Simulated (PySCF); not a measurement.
## A single-point calculation

At(SH)3 (singlet). PySCF 2.14.0, RKS CAM-B3LYP, At def2-SVP with ECP60, S def2-SVP, H def2-SVP; non-relativistic Hamiltonian with scalar-relativistic core potentials where named; density fitting; no spin-orbit coupling. Purpose: singlet excitations, Tamm-Dancoff CAM-B3LYP.

```python
mol = gto.M(atom='''
At     0.40294     0.01721    -0.04551
S     -0.91076    -0.11313     2.28814
H     -0.93347     1.24418     2.42791
S     -0.97494     0.19785    -2.33742
H     -1.05968    -1.15660    -2.47925
S      3.08310    -0.02695    -0.06524
H      3.12803    -1.38958    -0.11745''',
    basis={'At': 'def2-SVP', 'S': 'def2-SVP', 'H': 'def2-SVP'},
    ecp={'At': 'def2-SVP'},
    charge=0, spin=0)
mf = dft.RKS(mol, xc='CAMB3LYP')
mf.grids.atom_grid = (50, 194)
mf = mf.density_fit()  # fitting sets: At def2-universal-JKFIT, S def2-universal-JKFIT, H def2-universal-JKFIT
mf.conv_tol = 1e-08; mf.max_cycle = 55
mf.kernel(dm0)  # dm0: converged density of the relaxed state
td = mf.TDA(); td.nstates = 8; td.kernel()
```

Run from Python with OMP_NUM_THREADS=2; the lines above give its settings. Where DIIS fails, smearing, a level shift and second-order steps follow.
It took 56 s on 2 threads of Arm Neoverse N1 (shared host), from an already converged density.

(1) Where do the frontier levels lie, over both spins?

(2) What are the Mulliken charges and spins?

(3) Which singlet excitations follow (Tamm-Dancoff, 8 states)?

The geometry was relaxed with PBE (At def2-SVP with ECP60, S def2-SVP, H def2-SVP).

Answers

(1) HOMO -7.85 eV, LUMO -2.26 eV. 

(2) 
```csv
atom,charge (e),spin (e)
At1,0.555,0.000
S2,-0.258,0.000
H3,0.074,0.000
S4,-0.257,0.000
H5,0.071,0.000
S6,-0.257,0.000
H7,0.071,0.000
```

(3) 
| state | eV | oscillator strength |
| --- | --- | --- |
| 1 | 3.01 | 0.0004 |
| 2 | 3.03 | 0.0012 |
| 3 | 3.18 | 0.0436 |
| 4 | 3.19 | 0.0301 |
| 5 | 3.20 | 0.0123 |
| 6 | 3.73 | 0.0003 |
| 7 | 4.19 | 0.0000 |
| 8 | 4.21 | 0.0009 |
